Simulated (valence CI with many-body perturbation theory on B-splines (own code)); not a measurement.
## E1 transitions of Og¹¹²⁺

Calculated by configuration interaction combined with many-body perturbation theory (CI+MBPT): four valence electrons over a frozen Dirac-Fock core [He], radial functions for each j: 11 s, 11 p, 10 d, 8 f, 5 g, 2 h, with the one-electron correlation potential Σ1 (screened to all orders), the two-electron term Σ2, the three-electron term Σ3, Breit, model QED; selected single and double excitations, second order for the rest, scaled by the run's own slope (own B-spline code, finite nucleus).

No measured spectrum was set against this ion. As an estimate, large intervals hold to a few tenths of a per cent, small ones and those within an open d or f shell to about a per cent. Among the levels kept, up to 1500 cm⁻¹ of a level comes from second order outside the variational space, and about a tenth of that is noise between levels of different J, which matters for small intervals. The start configuration was taken from a lighter ion of the sequence.

Lines 151 to 200 of 388 in falling wavelength, among levels below 49276 eV, chosen from the strongest by gf and those to the six lowest levels. Wavelengths and rates use the calculated energies. Electric multipoles are in the length gauge, E1 and E2 with the static RPA response of the core. Weak lines are less certain than strong ones. Lines between different terms over intervals too small for the method are left out, as are lines whose strength nearly cancels. The highest levels of a list are the least certain.

Levels are named by their leading jj configuration (3d3/2^4 stands for four electrons in 3d with j = 3/2), which in mixed levels can hold well under half, so a name can repeat and another be missing. Letters in brackets count levels of one name in rising energy.

| λ vac (Å) | Upper | Lower | A (s⁻¹) | log gf | Branch % |
| --- | --- | --- | --- | --- | --- |
| 2.120 | (2s 2p3/2^3) J=2 | (2s^2 2p1/2 3p3/2) J=2 | 2.95e+06 | -8.00 | 0.0 |
| 2.106 | (2s 2p1/2^2 3p1/2) J=1 | (2s^2 2p3/2^2) J=2 | 1.47e+08 | -6.53 | 0.0 |
| 2.097 | (2p1/2 2p3/2^3) J=1 | (2s 2p1/2^2 3p3/2) J=1 | 6.11e+05 | -8.92 | 0.0 |
| 2.095 | (2p1/2 2p3/2^3) J=2 | (2s 2p1/2^2 3p3/2) J=1 | 4.22e+06 | -7.86 | 0.0 |
| 2.089 | (2p1/2 2p3/2^3) J=1 | (2s 2p1/2^2 3p3/2) J=2 | 3.41e+06 | -8.17 | 0.0 |
| 2.088 | (2p1/2 2p3/2^3) J=2 | (2s 2p1/2^2 3p3/2) J=2 | 5.44e+05 | -8.75 | 0.0 |
| 2.057 | (2s 2p3/2^3) J=1 | (2s^2 2p1/2 3p3/2) J=1 | 4.78e+04 | -10.04 | 0.0 |
| 2.055 | (2s 2p3/2^3) J=1 | (2s^2 2p1/2 3p3/2) J=2 | 2.25e+06 | -8.37 | 0.0 |
| 2.048 | (2s 2p1/2^2 3d5/2) J=2 | (2s^2 2p1/2 3s) J=1 | 3.75e+10 | -3.93 | 0.0 |
| 1.998 | (2p1/2 2p3/2^3) J=1 | (2s^2 2p1/2 3d3/2) J=1 | 3.60e+04 | -10.19 | 0.0 |
| 1.997 | (2p1/2 2p3/2^3) J=2 | (2s^2 2p1/2 3d3/2) J=1 | 3.23e+04 | -10.02 | 0.0 |
| 1.991 | (2p1/2 2p3/2^3) J=1 | (2s^2 2p1/2 3d3/2) J=2 | 1.04e+03 | -11.73 | 0.0 |
| 1.989 | (2p1/2 2p3/2^3) J=2 | (2s^2 2p1/2 3d3/2) J=2 | 1.36e+04 | -10.39 | 0.0 |
| 1.976 | (2s 2p1/2^2 4p1/2) J=1 | (2s 2p1/2^2 3d5/2) J=2 | 5.62e+10 | -4.01 | 0.0 |
| 1.973 | (2s^2 2p1/2 4p1/2) J=1 | (2s^2 2p1/2 3d5/2) J=2 | 7.96e+07 | -6.86 | 0.0 |
| 1.865 | (2s 2p1/2^2 4s) J=1 | (2s^2 2p1/2 3d5/2) J=2 | 2.66e+11 | -3.38 | 0.0 |
| 1.854 | (2s^2 2p1/2 4s) J=0 | (2s 2p1/2^2 3d3/2) J=1 | 1.42e+11 | -4.13 | 0.0 |
| 1.853 | (2s^2 2p1/2 4s) J=1 | (2s 2p1/2^2 3d3/2) J=1 | 1.82e+10 | -4.55 | 0.0 |
| 1.852 | (2s^2 2p1/2 4s) J=1 | (2s 2p1/2^2 3d3/2) J=2 | 1.17e+11 | -3.74 | 0.0 |
| 1.816 | (2s^2 2p1/2 4p1/2) J=1 | (2s 2p1/2^2 3p3/2) J=1 | 5.18e+11 | -3.11 | 0.0 |
| 1.811 | (2s^2 2p1/2 4p1/2) J=1 | (2s 2p1/2^2 3p3/2) J=2 | 1.33e+10 | -4.71 | 0.0 |
| 1.805 | (2s^2 2p1/2 4p1/2) J=0 | (2s 2p1/2^2 3p3/2) J=1 | 7.31e+12 | -2.45 | 0.6 |
| 1.742 | (2s^2 2p1/2 4p1/2) J=1 | (2s^2 2p1/2 3d3/2) J=1 | 5.20e+13 | -1.15 | 4.1 |
| 1.737 | (2s 2p1/2^2 4p1/2) J=0 | (2s 2p1/2^2 3d3/2) J=1 | 3.09e+14 | -0.85 | 24.8 |
| 1.737 | (2s 2p1/2^2 4p1/2) J=1 | (2s 2p1/2^2 3d3/2) J=1 | 5.17e+13 | -1.15 | 1.6 |
| 1.736 | (2s 2p1/2^2 4p1/2) J=1 | (2s 2p1/2^2 3d3/2) J=2 | 2.57e+14 | -0.46 | 8.0 |
| 1.736 | (2s^2 2p1/2 4p1/2) J=1 | (2s^2 2p1/2 3d3/2) J=2 | 2.58e+14 | -0.46 | 20.4 |
| 1.731 | (2s^2 2p1/2 4p1/2) J=0 | (2s^2 2p1/2 3d3/2) J=1 | 2.99e+14 | -0.87 | 24.1 |
| 1.724 | (2s 2p1/2^2 4s) J=1 | (2s 2p1/2^2 3p3/2) J=1 | 1.28e+14 | -0.77 | 6.7 |
| 1.719 | (2s 2p1/2^2 4s) J=1 | (2s 2p1/2^2 3p3/2) J=2 | 6.46e+14 | -0.07 | 33.6 |
| 1.719 | (2s^2 2p1/2 4s) J=0 | (2s^2 2p1/2 3p3/2) J=1 | 7.75e+14 | -0.46 | 40.4 |
| 1.718 | (2s^2 2p1/2 4s) J=1 | (2s^2 2p1/2 3p3/2) J=1 | 1.29e+14 | -0.77 | 6.1 |
| 1.717 | (2s 2p1/2^2 4s) J=0 | (2s 2p1/2^2 3p3/2) J=1 | 7.66e+14 | -0.47 | 40.7 |
| 1.717 | (2s^2 2p1/2 4s) J=1 | (2s^2 2p1/2 3p3/2) J=2 | 6.49e+14 | -0.07 | 30.9 |
| 1.657 | (2s 2p1/2^2 4s) J=1 | (2s^2 2p1/2 3d3/2) J=1 | 1.14e+12 | -2.85 | 0.1 |
| 1.652 | (2s 2p1/2^2 4s) J=1 | (2s^2 2p1/2 3d3/2) J=2 | 2.03e+10 | -4.60 | 0.0 |
| 1.650 | (2s 2p1/2^2 4s) J=0 | (2s^2 2p1/2 3d3/2) J=1 | 7.72e+12 | -2.50 | 0.4 |
| 1.618 | (2s 2p1/2^2 4p1/2) J=0 | (2s^2 2p1/2 3p3/2) J=1 | 1.39e+12 | -3.26 | 0.1 |
| 1.618 | (2s 2p1/2^2 4p1/2) J=1 | (2s^2 2p1/2 3p3/2) J=1 | 1.25e+11 | -3.83 | 0.0 |
| 1.617 | (2s 2p1/2^2 4p1/2) J=1 | (2s^2 2p1/2 3p3/2) J=2 | 2.47e+11 | -3.54 | 0.0 |
| 1.370 | (2s^2 2p1/2 3d3/2) J=1 | (2p1/2^2 2p3/2^2) J=0 | 3.80e+08 | -6.49 | 0.0 |
| 1.354 | (2s^2 2p1/2 3d3/2) J=2 | (2p1/2^2 2p3/2^2) J=2 | 9.46e+07 | -6.89 | 0.0 |
| 1.350 | (2s^2 2p1/2 3d3/2) J=1 | (2p1/2^2 2p3/2^2) J=2 | 4.66e+08 | -6.42 | 0.0 |
| 1.327 | (2s 2p1/2^2 3p3/2) J=1 | (2p1/2^2 2p3/2^2) J=0 | 5.11e+10 | -4.39 | 0.0 |
| 1.311 | (2s 2p1/2^2 3p3/2) J=2 | (2p1/2^2 2p3/2^2) J=2 | 6.38e+08 | -6.09 | 0.0 |
| 1.309 | (2s 2p1/2^2 3p3/2) J=1 | (2p1/2^2 2p3/2^2) J=2 | 8.86e+10 | -4.17 | 0.0 |
| 1.304 | (2s^2 2p1/2 3p3/2) J=2 | (2s 2p1/2 2p3/2^2) J=1 [b] | 2.13e+09 | -5.57 | 0.0 |
| 1.303 | (2s^2 2p1/2 3p3/2) J=2 | (2s 2p1/2 2p3/2^2) J=1 [a] | 3.77e+10 | -4.32 | 0.0 |
| 1.303 | (2s^2 2p1/2 3p3/2) J=1 | (2s 2p1/2 2p3/2^2) J=1 [b] | 1.80e+10 | -4.86 | 0.0 |
| 1.303 | (2s^2 2p1/2 3p3/2) J=1 | (2s 2p1/2 2p3/2^2) J=1 [a] | 4.44e+09 | -5.47 | 0.0 |

The calculation behind this took 2.2 min of wall time on one thread of Arm Neoverse V2. The host was shared, so the time is rough.
